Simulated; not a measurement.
Dispersion coefficients C6 (hartree bohr^6) between ground-configuration atoms and ions, from the Casimir-Polder integral (3/pi) of alpha_A(iw) alpha_B(iw). All-electron calculation, scalar-relativistic Kohn-Sham, LB94 model potential, spin-polarised, spherical densities, finite nucleus; open shells are filled with parallel spins first (spin-orbit coupling, left out, can overturn this in heavy ions); Fermi nuclear charge, rms radius of each element as measured or else 0.836 A^(1/3) + 0.57 fm. Program: a radial shooting solver on a logarithmic mesh with Libxc functionals. Response by self-consistent Sternheimer equations with the Hartree and adiabatic LDA kernel, the relativistic mass of each level held fixed and spin-orbit coupling left out. For heavy and open-shell atoms this level of theory can miss by tens of per cent.

| C6 | He | Gd | Ir3+ | Tm+ | Rf2+ | In | Re |
|---|---|---|---|---|---|---|---|
| He | 1.468 |  |  |  |  |  |  |
| Gd | 36.14 | 1537 |  |  |  |  |  |
| Ir3+ | 7.375 | 175.2 | 37.74 |  |  |  |  |
| Tm+ | 18.56 | 705.7 | 91.17 | 330.7 |  |  |  |
| Rf2+ | 16.36 | 497.7 | 81.45 | 244.0 | 198.4 |  |  |
| In | 22.48 | 832.6 | 109.8 | 391.9 | 293.6 | 467.2 |  |
| Re | 24.98 | 871.3 | 122.2 | 414.8 | 319.0 | 496.9 | 532.6 |

Static polarisabilities (bohr^3): He ([He]) 1.390, Gd ([Xe] 4f7 5d1 6s2) 111.5, Ir3+ ([Xe] 4f14 5d6) 6.619, Tm+ ([Xe] 4f13 6s1) 45.97, Rf2+ ([Rn] 5f14 7s2) 23.86, In ([Kr] 4d10 5s2 5p1) 50.82, Re ([Xe] 4f14 5d5 6s2) 48.35. The combination rule 2 Ca Cb / ((alpha_b/alpha_a) Ca + (alpha_a/alpha_b) Cb) gives 864.1 for Re-Gd, against 871.3 from the integral.

Timing: 7 timed runs behind this took 1.2 to 2.7 s of wall time each (median 1.4 s), on one thread (processor not recorded).
